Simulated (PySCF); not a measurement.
## NMR parameters of W(N2)(CO)5

W(N2)(CO)5, C5N2O5W, point group C4v.

Bonds: W1-N2 2.147 Å, W1-C4 2.020 Å, W1-C6 2.071 Å, W1-C8 2.069 Å, W1-C10 2.069 Å, W1-C12 2.071 Å, N2-N3 1.107 Å, C4-O5 1.146 Å, C6-O7 1.143 Å, C8-O9 1.143 Å, C10-O11 1.143 Å, C12-O13 1.142 Å.

GIAO calculations in PySCF 2.14.0 with density-fitted response routines on the PBE0-D3(BJ)/def2-SVP structure: isolated species, scalar relativity only through the core potential, equivalent atoms averaged; basis pcSseg-1 (def2-TZVP on W).

Q: Give the isotropic shieldings (ppm) with KT2, PBE0.

A: 
| atoms | environment | KT2 | PBE0 |
| --- | --- | --- | --- |
| O5 | oxygen bonded to C | -62.2 | -78.7 |
| O7/O9/O11/O13 | oxygen bonded to C | -61.4 | -79.7 |
| N3 | nitrogen bonded to N | -96.8 | -124.1 |
| N2 | nitrogen bonded to N, W | -42.8 | -72.9 |
| C4 | carbon bonded to O, W | -9.3 | -31.1 |
| C6/C8/C10/C12 | carbon bonded to O, W | -4.7 | -26.2 |
| HOMO–LUMO gap (eV) | – | 3.20 | 4.75 |

Q: And the chemical shifts, against references computed in the same way?

A: 
```csv
atoms,"nucleus, reference",KT2,PBE0
O5,"$^{17}$O, H2O",392.9,413.3
O7/O9/O11/O13,"$^{17}$O, H2O",392.1,414.2
N3,"$^{15}$N, NH3",361.1,389.7
N2,"$^{15}$N, NH3",307.1,338.6
C4,"$^{13}$C, TMS",192.5,215.5
C6/C8/C10/C12,"$^{13}$C, TMS",187.9,210.6
```

Q: Which part of the shielding of O5 depends on the functional?

A: Diamagnetic: KT2 402, PBE0 401 ppm; paramagnetic: KT2 -464, PBE0 -479 ppm. The diamagnetic part, set mainly by inner electrons, hardly moves; the paramagnetic part goes with low-lying magnetically allowed excitations and carries the spread.

W is described by an effective core potential, so it has no shielding of its own here; spin–orbit effects on the atoms bonded to it, which can be large, are absent, and the values of these neighbours are rough. Unscaled 17O shifts of doubly bonded oxygen tend to come out too high, by tens of ppm or more. Experimental scales use liquid or dissolved standards, which lie at an offset from isolated NH3 (liquid NH3: subtract about 20 ppm) and H2O (liquid H2O: subtract about 36 ppm). Unscaled 15N shifts of sp2 nitrogen come out 20 to 40 ppm too high even then.

Wall-clock times with 13 atoms in the input: KT2/pcSseg-1 W:def2-TZVP NMR shielding, 61 s; PBE0/pcSseg-1 W:def2-TZVP NMR shielding, 65 s. They ran on one thread of Arm Neoverse V2. This isn't a like-for-like benchmark. The hosts were shared with other jobs.
